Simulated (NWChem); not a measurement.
```
                SMILES  formula  geometry optimised at
-  -------------------  -------  ---------------------
A  [Cl][TiH]([Cl])[Cl]   TiHCl3          PBE0/def2-SVP
B              C1CCCO1    C4H8O          PBE0/def2-SVP
C          C(/F)=C/C#C    C4H3F    PBE-D3(BJ)/def2-SVP
D          C1CC(CC1)=O    C5H8O          PBE0/def2-SVP
```

Problem. Rank by dipole moment, lowest first, as NWChem gives it at B3LYP/def2-SVP. Flexible species stand in one conformer each, which need not be the lowest.

Solution. A (0.31 D), C (1.28 D), B (1.72 D), D (2.81 D)
